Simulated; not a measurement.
Someone proposes this structure and relaxes it. [OsO]+, multiplicity 2.

```xyz
2

Os     0.0238     0.0326    -0.9468
O     -0.0238    -0.0326     0.9468
```
Charge +1, spin multiplicity 2.

Level of theory: r2SCAN/def2-TZVP with def2 ECPs, unrestricted.

After 9 energy evaluations the energy has fallen by 88.2 kJ/mol and the intended bonds are there. The end point (C∞v): minimum.

Final geometry:
Bonds (Å): Os1–O2 1.635.

At this level the state lies 70.3 kJ/mol above the end found at multiplicity 6. <S²> is 1.84 against 0.75 for a pure state, so the energy is that of a mixture of spin states. Spin–orbit coupling is left out, which matters for heavy atoms. Bonds are judged by distance (1.2 times the sum of covalent radii, 1.32 for bridging hydrogen, 1.5 where pieces are held stiffly; atoms across a flat four-ring of two O, N, S or halogen bridges, and doubly bridged s-block atoms, are not joined).
